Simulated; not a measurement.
7 gas-phase steps of d-block species, written in SMILES but for small gases and atoms, in each of which an atom or small radical leaves or joins. Reaction energies in kcal/mol, right side less left side, on B3LYP-D3(BJ)/def2-TZVP stationary points reached from drawn starts (curvature not checked).

```
row                                                                                       step  B3LYP/def2-TZVPP  wB97M-V/def2-TZVPP
---  -----------------------------------------------------------------------------------------  ----------------  ------------------
1                  [MoH5] (multiplicity 2) → [MoH4] (multiplicity 3) + H atom (multiplicity 2)              53.0                52.8
2                    [WH5] (multiplicity 2) → [WH4] (multiplicity 3) + H atom (multiplicity 2)              57.5                   ?
3                                   [MoH6] → [MoH5] (multiplicity 2) + H atom (multiplicity 2)              64.6                66.1
4                                     [WH6] → [WH5] (multiplicity 2) + H atom (multiplicity 2)              67.3                68.1
5    [Cl][Ti]([Cl])([Cl])[Cl] → [Cl][Ti]([Cl])[Cl] (multiplicity 2) + Cl atom (multiplicity 2)              84.4                84.4
6                                   [ZrH3] (multiplicity 2) → [ZrH2] + H atom (multiplicity 2)              87.1                83.9
7                [O]=[Ti]([Cl])[Cl] → [O]=[Ti][Cl] (multiplicity 2) + Cl atom (multiplicity 2)             100.8               102.3
```

No zero-point or thermal terms; singlets are restricted closed shells; open shells are unrestricted; no spin–orbit coupling. The spin states of the d-block species are the ones drawn and need not be the lowest.

Codes used: unnamed code (Gaussian basis). All values are computed, each at the level named. Elements past Kr take the def2 small-core potentials, without spin–orbit coupling.

The rows were drawn at random from the listed steps of this kind that kept their bonds on relaxing, hold no state known to be excited and rest on sound references (no strong spin contamination, no T1 past 0.05 where coupled cluster ran); sets that span under 5 kcal/mol aren't shown. They stand in the order of the third column.

Problem. Fit a straight line y = a + b·x through the complete rows, with x the B3LYP/def2-TZVPP and y the wB97M-V/def2-TZVPP value, and use it for row 2. How does it compare with the computed value?

Solution. Means over the 6 complete rows: x 76.20, y 76.27. Σ(x − x̄)(y − ȳ) = 1525.36 and Σ(x − x̄)² = 1543.22, so b = 0.988 and a = 76.27 − 0.988 × (76.20) = 0.98 kcal/mol. The residuals have rms 1.59 and median size 0.96 kcal/mol; without the fit y − x has mean 0.07 and median 0.40 kcal/mol. For row 2 the line gives 0.98 + 0.988 × (57.5) = 57.8 kcal/mol. The computed wB97M-V/def2-TZVPP value is 57.0 kcal/mol, 0.8 kcal/mol below the line. wB97M-V/def2-TZVPP is a functional with errors of its own, not an exact or measured value.

The program is a quantum-chemistry and plane-wave code.
